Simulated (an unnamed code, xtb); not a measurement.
One start, two levels: C2H6F2Si (intended: SMILES C[SiH2]C(F)F), flat 2D drawing taken as the geometry.

```xyz
11

C     -0.0438     1.2214    -1.1408
Si     0.0420     0.0264    -0.0439
C      0.1277    -1.1687     1.0531
F     -1.4148    -0.8888     1.4785
F      0.2134    -2.3636     2.1499
H      1.0097     1.0303    -1.4313
H     -1.0970     1.4125    -0.8503
H     -0.1023     2.0375    -1.8899
H      1.4382    -0.2269    -0.4290
H     -1.3541     0.2797     0.3412
H      1.1811    -1.3598     0.7625
```
Charge 0, spin multiplicity 1.

With GFN2-xTB in xtb the first stationary point (minimum) lies 15.40 eV below the start; the intended bonds are there; point group C1.

Q: What does PBE-D3(BJ)/def2-TZVP, restricted (unnamed code) give from the same start?

A: The same connectivity: the first stationary point (minimum) lies 14.72 eV below the start; the intended bonds are there; point group Cs.
Bonds (Å): C1–Si2 1.872, C1–H6 1.099, C1–H7 1.099, C1–H8 1.099, Si2–C3 1.931, Si2–H9 1.496, Si2–H10 1.496, C3–F4 1.390, C3–F5 1.390, C3–H11 1.105; angles (°): Si2–C1–H6 110.9, Si2–C1–H7 110.3, Si2–C1–H8 110.3, H6–C1–H7 108.4, H6–C1–H8 108.4, H7–C1–H8 108.3, C1–Si2–C3 108.9, C1–Si2–H9 112.5, C1–Si2–H10 112.5, C3–Si2–H9 106.8, C3–Si2–H10 106.8, H9–Si2–H10 109.0, Si2–C3–F4 109.7, Si2–C3–F5 109.7 (the first ones only). The run left the plane of its flat start without a push: numerical noise or an electronic solution of lower symmetry broke it. Bonds are judged by distance (1.2 times the sum of covalent radii, 1.32 for bridging hydrogen, 1.5 where pieces are held stiffly; atoms across a flat four-ring of two O, N, S or halogen bridges, and doubly bridged s-block atoms, are not joined).
